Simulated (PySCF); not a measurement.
Intended: Cl2Te, triplet, geometry from GFN2-xTB (a higher spin typed on purpose: for a closed-shell molecule this is an excited state) (core potentials on Te), PySCF with BHANDHLYP/def2-SVP.

Input for PySCF:
```python
from pyscf import gto, scf, dft

mol = gto.M(
    atom='''
Te   -0.032083   -0.084506    0.738653
Cl    1.100765    1.399590   -1.195012
Cl   -1.002627   -1.141102   -1.064397
''',
    basis='def2-svp',
    ecp={'Te': 'def2-svp'},
    charge=0,
    spin=2,
    verbose=4,
)

mf = dft.UKS(mol)
mf.xc = '50*HF + 0.5*B88, LYP'
mf.kernel()
```

What the program printed (banner, timings and long lists left out):

```
cycle= 8 E= -5246.11583863961  delta_E= -0.166  |g|= 12.4  |ddm|= 1.52
cycle= 9 E= -5245.24395170309  delta_E= 0.872  |g|= 11.7  |ddm|= 0.817
cycle= 10 E= -5239.91304740397  delta_E= 5.33  |g|= 13.7  |ddm|= 2.33
cycle= 11 E= -5239.90123597629  delta_E= 0.0118  |g|= 14.2  |ddm|= 0.843
cycle= 12 E= -5240.32247866894  delta_E= -0.421  |g|= 13.8  |ddm|= 1.45
cycle= 13 E= -5245.99446300295  delta_E= -5.67  |g|=   10  |ddm|= 2.33
cycle= 14 E= -5247.76282070491  delta_E= -1.77  |g|= 10.4  |ddm|= 1.05
cycle= 15 E= -5247.56994553109  delta_E= 0.193  |g|= 10.4  |ddm|= 1.32
cycle= 16 E= -5249.48112337524  delta_E= -1.91  |g|= 11.1  |ddm|= 1.22
cycle= 17 E= -5248.97630448302  delta_E= 0.505  |g|=   11  |ddm|= 1.28
cycle= 18 E= -5250.56858366389  delta_E= -1.59  |g|= 12.3  |ddm|= 2.05
cycle= 19 E= -5245.53501197344  delta_E= 5.03  |g|= 9.52  |ddm|=  3.2
cycle= 20 E= -5244.5121781977  delta_E= 1.02  |g|= 9.95  |ddm|= 1.44
cycle= 21 E= -5242.84198436366  delta_E= 1.67  |g|=   11  |ddm|= 1.94
cycle= 22 E= -5247.69037780817  delta_E= -4.85  |g|= 10.1  |ddm|= 2.97
cycle= 23 E= -5246.3850124936  delta_E= 1.31  |g|= 9.98  |ddm|= 1.23
cycle= 24 E= -5246.26446970607  delta_E= 0.121  |g|= 9.77  |ddm|= 0.947
cycle= 25 E= -5246.38560472744  delta_E= -0.121  |g|= 9.66  |ddm|= 0.878
cycle= 26 E= -5248.00339123051  delta_E= -1.62  |g|= 10.4  |ddm|= 1.38
cycle= 27 E= -5249.50673671102  delta_E= -1.5  |g|= 11.5  |ddm|=    2
cycle= 28 E= -5246.47093506622  delta_E= 3.04  |g|= 10.7  |ddm|= 3.03
cycle= 29 E= -5244.25732715447  delta_E= 2.21  |g|= 9.73  |ddm|= 1.73
cycle= 30 E= -5245.66544873051  delta_E= -1.41  |g|=  9.6  |ddm|= 1.53
cycle= 31 E= -5249.26162336308  delta_E= -3.6  |g|= 11.5  |ddm|= 2.45
cycle= 32 E= -5243.94957835648  delta_E= 5.31  |g|= 9.82  |ddm|= 3.73
cycle= 33 E= -5243.74689758995  delta_E= 0.203  |g|=   10  |ddm|= 0.744
cycle= 34 E= -5242.46637636178  delta_E= 1.28  |g|= 10.7  |ddm|= 1.23
cycle= 35 E= -5243.66974772337  delta_E= -1.2  |g|= 10.7  |ddm|= 1.54
cycle= 36 E= -5245.47586104195  delta_E= -1.81  |g|= 9.29  |ddm|= 1.87
cycle= 37 E= -5245.7873823521  delta_E= -0.312  |g|= 9.29  |ddm|= 0.282
cycle= 38 E= -5248.18995079446  delta_E= -2.4  |g|= 10.7  |ddm|=  1.9
cycle= 39 E= -5243.83151526791  delta_E= 4.36  |g|= 9.81  |ddm|= 3.64
cycle= 40 E= -5253.06009534275  delta_E= -9.23  |g|= 14.4  |ddm|= 5.91
cycle= 41 E= -5244.9597991848  delta_E=  8.1  |g|= 9.29  |ddm|= 5.07
cycle= 42 E= -5244.1247443872  delta_E= 0.835  |g|= 9.73  |ddm|= 0.843
cycle= 43 E= -5244.15955306449  delta_E= -0.0348  |g|= 10.6  |ddm|= 1.31
cycle= 44 E= -5244.26241067678  delta_E= -0.103  |g|= 10.6  |ddm|= 1.73
cycle= 45 E= -5244.42334458879  delta_E= -0.161  |g|= 9.39  |ddm|= 1.31
cycle= 46 E= -5243.81018890499  delta_E= 0.613  |g|= 9.83  |ddm|= 0.595
cycle= 47 E= -5244.47081917316  delta_E= -0.661  |g|= 9.65  |ddm|= 0.787
cycle= 48 E= -5242.81251043143  delta_E= 1.66  |g|= 10.3  |ddm|= 1.34
cycle= 49 E= -5254.50576330266  delta_E= -11.7  |g|= 15.4  |ddm|= 7.06
cycle= 50 E= -5244.60376712326  delta_E=  9.9  |g|= 9.39  |ddm|= 5.94
SCF not converged.
SCF energy = -5244.60376712326 after 50 cycles  <S^2> = 2.025256  2S+1 = 3.0167903
```

Problem. What went wrong, and how is it mended?

Solution. Exact exchange was typed in per cent. The run doesn't converge: `SCF not converged.`. Mend: '0.5*HF + 0.5*B88, LYP'.
```diff
 mf = dft.UKS(mol)
-mf.xc = '50*HF + 0.5*B88, LYP'
+mf.xc = 'bhandhlyp'
 mf.kernel()
```
The mended run converges to -1188.03314 Eh.
